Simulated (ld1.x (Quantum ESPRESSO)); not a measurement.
# antimony: PAW pseudisation with LDA (PZ), fully relativistic reference atom.

The input file (ld1.x (Quantum ESPRESSO) 7.5):

```
&input
   title='Sb', zed=51., rel=2, dft='PZ', iswitch=3,
   config='[Kr] 4d10 5s2 5p2.5', rel_dist='average',
   nld=5, rlderiv=2.05, eminld=-5.0, emaxld=5.0, deld=0.02
 /
 &inputp
   pseudotype=3, lpaw=.true., tm=.true., lloc=-1, rcloc=1.15,
   nlcc=.true., new_core_ps=.true.,
   which_augfun='BESSEL', rmatch_augfun=1.40,
   file_pseudopw='Sb.UPF', file_wfcaegen='ae.wfc', file_wfcncgen='nc.wfc', file_beta='beta', file_chi='chi', file_wfcusgen='us.wfc'
 /
6
5S  1  0   2.00   0.00  1.25  1.50  0.0
5S  1  0   0.00   0.45  1.25  1.50  0.0
5P  2  1   2.50   0.00  1.45  1.90  0.0
5P  2  1   0.00   2.10  1.45  1.90  0.0
4D  3  2  10.00   0.00  1.30  1.70  0.0
4D  3  2   0.00  -1.50  1.30  1.70  0.0
 &test
   configts(1)='4d10 5s2 5p2.5'
 /
```

Command:

```bash
ld1.x < Sb.in > Sb.out
```

Output (shortened: banner, matrices, multipoles, cross overlaps and the repeated all-electron block are left out):

```
[... start of the log left out ...]
       Zero norm: self consistency problem; state:  2 (l=  2, j=2.5)
       Zero norm: self consistency problem; state:  3 (l=  0, j=0.5)
       Zero norm: self consistency problem; state:  4 (l=  1, j=0.5)
       Zero norm: self consistency problem; state:  5 (l=  1, j=1.5)
       Zero norm: self consistency problem; state:  1 (l=  2, j=1.5)
       Zero norm: self consistency problem; state:  2 (l=  2, j=2.5)
       Zero norm: self consistency problem; state:  3 (l=  0, j=0.5)
       Zero norm: self consistency problem; state:  4 (l=  1, j=0.5)
       Zero norm: self consistency problem; state:  5 (l=  1, j=1.5)
       Zero norm: self consistency problem; state:  1 (l=  2, j=1.5)
       Zero norm: self consistency problem; state:  2 (l=  2, j=2.5)
       Zero norm: self consistency problem; state:  3 (l=  0, j=0.5)
       Zero norm: self consistency problem; state:  4 (l=  1, j=0.5)
       Zero norm: self consistency problem; state:  5 (l=  1, j=1.5)
       Zero norm: self consistency problem; state:  1 (l=  2, j=1.5)
       Zero norm: self consistency problem; state:  2 (l=  2, j=2.5)
       Zero norm: self consistency problem; state:  3 (l=  0, j=0.5)
       Zero norm: self consistency problem; state:  4 (l=  1, j=0.5)
       Zero norm: self consistency problem; state:  5 (l=  1, j=1.5)
       Zero norm: self consistency problem; state:  1 (l=  2, j=1.5)
       Zero norm: self consistency problem; state:  2 (l=  2, j=2.5)
       Zero norm: self consistency problem; state:  3 (l=  0, j=0.5)
       Zero norm: self consistency problem; state:  4 (l=  1, j=0.5)
       Zero norm: self consistency problem; state:  5 (l=  1, j=1.5)
       Zero norm: self consistency problem; state:  1 (l=  2, j=1.5)
       Zero norm: self consistency problem; state:  2 (l=  2, j=2.5)
       Zero norm: self consistency problem; state:  3 (l=  0, j=0.5)
       Zero norm: self consistency problem; state:  4 (l=  1, j=0.5)
       Zero norm: self consistency problem; state:  5 (l=  1, j=1.5)

 %%%%%%%%%%%%%%%%%%%%%%%%%%%%%%%%%%%%%%%%%%%%%%%%%%%%%%%%%%%%%%%%%%%%%%%%%%%%%%
     Error in routine run_pseudo (1):
     Errors in PS-KS equation
 %%%%%%%%%%%%%%%%%%%%%%%%%%%%%%%%%%%%%%%%%%%%%%%%%%%%%%%%%%%%%%%%%%%%%%%%%%%%%%

     stopping ...
```

The run stopped because the pseudo-atom solver did not find the valence states with the expected number of nodes, which is the usual sign of a ghost state.

The run took about 1.2 s on one core of a shared server CPU.
